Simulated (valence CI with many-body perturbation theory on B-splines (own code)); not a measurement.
Energy levels of Ds XCVI

Calculated by relativistic CI+MBPT: five valence electrons over a frozen Dirac-Fock core [Ne], radial functions for each j: 11 s, 11 p, 10 d, 8 f, 5 g, 2 h, with the one-electron correlation potential Σ1, the two-electron term Σ2, the three-electron term Σ3, Breit, model QED; selected CI, second order for the rest, scaled by the run's own slope (own B-spline code, finite nucleus).

The last digits are not significant, and no measured levels were compared; by estimate large intervals hold to a few tenths of a per cent, small ones and those within an open d or f shell to about a per cent. Among the levels kept, up to 3900 cm⁻¹ of a level comes from second order outside the variational space, and about a tenth of that is noise between levels of different J, which matters for small intervals.

Levels 46 to 90 of 182, with energies above the lowest level, (3s^2 3p1/2^2 3p3/2) J=3/2. "Leading %" is the weight of the configuration and term that name the level; weights of strongly mixed levels are sums over their largest components and can fall short. In the jj column 3d3/2^4 stands for four electrons in 3d with j = 3/2. Lifetimes count E1, E2, E3, M1 and M2 decay at the calculated energies, and are blank where another channel may lead or the interval is too uncertain; long ones can be off by a factor of two.

```csv
No.,Configuration,Term,J,E (eV),Leading %,Lifetime,Second component,Leading jj
46,3s 3p3 3d,2P°,3/2,3968.6,26,43.5 fs,10 % 3s 3p3 3d 2D°,3s 3p1/2^2 3p3/2 3d5/2 (77 %)
47,3s2 3p 3d2,2D°,5/2,3971.4,11,72.9 fs,11 % 3s2 3p 3d2 2F°,3s^2 3p1/2 3d3/2 3d5/2 (54 %)
48,3s2 3p 3d2,4D°,3/2,3973.6,43,147 fs,18 % 3s2 3p 3d2 2D°,3s^2 3p1/2 3d3/2 3d5/2 (95 %)
49,3s2 3p 3d2,2H°,9/2,3977.3,57,338 fs,31 % 3s2 3p 3d2 2G°,3s^2 3p1/2 3d3/2 3d5/2 (99 %)
50,3s2 3p 3d2,4P°,1/2,3981.3,39,282 fs,23 % 3s2 3p 3d2 4D°,3s^2 3p1/2 3d3/2 3d5/2 (79 %)
51,3s2 3p 3d2,4D°,5/2,4053.5,13,3.72 fs,13 % 3s2 3p 3d2 4F°,3s^2 3p1/2 3d3/2 3d5/2 (68 %)
52,3s2 3p 3d2,2F°,7/2,4054.6,40,4.26 fs,23 % 3s2 3p 3d2 2G°,3s^2 3p1/2 3d3/2 3d5/2 (80 %)
53,3s2 3p 3d2,2P°,3/2,4068.0,22,3.75 fs,16 % 3s2 3p 3d2 4D°,3s^2 3p1/2 3d3/2 3d5/2 (74 %)
54,3s 3p2 3d2,4F,7/2,4298.3,29,351 fs,12 % 3s 3p2 3d2 6F,3s 3p1/2^2 3d3/2 3d5/2 (100 %)
55,3s 3p2 3d2,4F,5/2,4303.6,25,338 fs,13 % 3s 3p2 3d2 6G,3s 3p1/2^2 3d3/2 3d5/2 (100 %)
56,3s 3p2 3d2,4P,3/2,4316.5,30,324 fs,21 % 3s 3p2 3d2 6D,3s 3p1/2^2 3d3/2 3d5/2 (100 %)
57,3s 3p2 3d2,2G,9/2,4325.6,32,326 fs,14 % 3s 3p2 3d2 4F,3s 3p1/2^2 3d3/2 3d5/2 (100 %)
58,3s 3p2 3d2,2F,5/2,4332.9,26,318 fs,12 % 3s 3p2 3d2 4G,3s 3p1/2^2 3d3/2 3d5/2 (100 %)
59,3s 3p2 3d2,2G,7/2,4341.4,35,317 fs,21 % 3s 3p2 3d2 4H,3s 3p1/2^2 3d3/2 3d5/2 (100 %)
60,3s 3p2 3d2,2P,3/2,4347.8,23,309 fs,8 % 3s 3p2 3d2 4D,3s 3p1/2^2 3d3/2 3d5/2 (99 %)
61,3s 3p2 3d2,2P,1/2,4358.0,34,295 fs,20 % 3s 3p2 3d2 4D,3s 3p1/2^2 3d3/2 3d5/2 (100 %)
62,3s2 3p 3d2,4D°,7/2,4488.0,41,158 fs,27 % 3s2 3p 3d2 2F°,3s^2 3p1/2 3d5/2^2 (99 %)
63,3s2 3p 3d2,2G°,9/2,4495.3,38,181 fs,25 % 3s2 3p 3d2 4G°,3s^2 3p1/2 3d5/2^2 (100 %)
64,3s2 3p 3d2,2P°,3/2,4507.3,30,150 fs,24 % 3s2 3p 3d2 2D°,3s^2 3p1/2 3d5/2^2 (99 %)
65,3s2 3p 3d2,2F°,5/2,4511.3,39,160 fs,29 % 3s2 3p 3d2 2D°,3s^2 3p1/2 3d5/2^2 (100 %)
66,3s2 3p 3d2,2P°,1/2,4553.1,70,142 fs,21 % 3s2 3p 3d2 4D°,3s^2 3p1/2 3d5/2^2 (99 %)
67,3s 3p2 3d2,4F,9/2,4822.1,36,183 fs,13 % 3s 3p2 3d2 6D,3s 3p1/2^2 3d5/2^2 (100 %)
68,3s 3p2 3d2,4P,5/2,4848.0,23,165 fs,16 % 3s 3p2 3d2 2D,3s 3p1/2^2 3d5/2^2 (100 %)
69,3s 3p2 3d2,2F,7/2,4860.1,27,174 fs,11 % 3s 3p2 3d2 2G,3s 3p1/2^2 3d5/2^2 (100 %)
70,3s 3p2 3d2,2D,3/2,4869.9,28,158 fs,15 % 3s 3p2 3d2 4F,3s 3p1/2^2 3d5/2^2 (100 %)
71,3s 3p2 3d2,4P,1/2,4899.8,42,143 fs,20 % 3s 3p2 3d2 2S,3s 3p1/2^2 3d5/2^2 (100 %)
72,3s2 3p3,2P°,3/2,5384.3,50,1.47 ps,28 % 3s2 3p3 2D°,3s^2 3p3/2^3 (99 %)
73,3s 3p4,4P,3/2,5675.5,64,22.8 fs,16 % 3s 3p4 2D,3s 3p1/2 3p3/2^3 (80 %)
74,3s 3p4,2D,5/2,5711.0,57,20.6 fs,27 % 3s 3p4 4P,3s 3p1/2 3p3/2^3 (84 %)
75,3s2 3p2 4s,4P,1/2,5731.1,45,2.37 fs,33 % 3s2 3p2 4s 2S,3s^2 3p1/2^2 4s (100 %)
76,3s 3p4,2P,1/2,5736.6,36,15.9 fs,22 % 3s2 3p2 3d 4P,3s 3p1/2 3p3/2^3 (56 %)
77,3s 3p4,2P,3/2,5742.8,30,8.33 fs,21 % 3s 3p4 4P,3s 3p1/2 3p3/2^3 (69 %)
78,3s2 3p2 3d,2F,7/2,5783.2,40,10.8 fs,29 % 3s2 3p2 3d 2G,3s^2 3p3/2^2 3d3/2 (99 %)
79,3s2 3p2 3d,4D,5/2,5793.8,23,6.17 fs,22 % 3s2 3p2 3d 2F,3s^2 3p3/2^2 3d3/2 (84 %)
80,3s2 3p2 3d,4D,3/2,5808.7,25,5.46 fs,14 % 3s2 3p2 3d 4P,3s^2 3p3/2^2 3d3/2 (78 %)
81,3s2 3p2 3d,4P,1/2,5817.1,31,3.22 fs,29 % 3s 3p4 2P,3s^2 3p3/2^2 3d3/2 (56 %)
82,3s2 3p2 3d,2D,3/2,5830.9,47,4.24 fs,17 % 3s 3p4 2D,3s^2 3p3/2^2 3d3/2 (72 %)
83,3s2 3p2 4p,2P°,1/2,5872.7,48,6.35 fs,37 % 3s2 3p2 4p 4D°,3s^2 3p1/2^2 4p1/2 (100 %)
84,3s 3p3 3d,6D°,3/2,6013.6,30,44.8 fs,21 % 3s 3p3 3d 4D°,3s 3p1/2 3p3/2^2 3d3/2 (88 %)
85,3s 3p3 3d,6D°,1/2,6026.6,48,29.0 fs,19 % 3s 3p3 3d 4D°,3s 3p1/2 3p3/2^2 3d3/2 (98 %)
86,3s 3p3 3d,4F°,5/2,6031.9,36,34.4 fs,24 % 3s 3p3 3d 6D°,3s 3p1/2 3p3/2^2 3d3/2 (97 %)
87,3s 3p3 3d,4G°,7/2,6050.7,38,21.5 fs,18 % 3s 3p3 3d 4F°,3s 3p1/2 3p3/2^2 3d3/2 (99 %)
88,3s 3p3 3d,2G°,9/2,6072.2,50,26.6 fs,38 % 3s 3p3 3d 4G°,3s 3p1/2 3p3/2^2 3d3/2 (99 %)
89,3p5,2P°,3/2,6078.4,23,14.8 fs,19 % 3s 3p3 3d 4F°,3s 3p1/2 3p3/2^2 3d3/2 (69 %)
90,3s 3p3 3d,4F°,3/2,6090.6,25,9.89 fs,20 % 3p5 2P°,3s 3p1/2 3p3/2^2 3d3/2 (74 %)
```

Cost: the run behind this needed 2.6 min (wall time) on one thread of Arm Neoverse V2. The host was shared, so the time is rough.
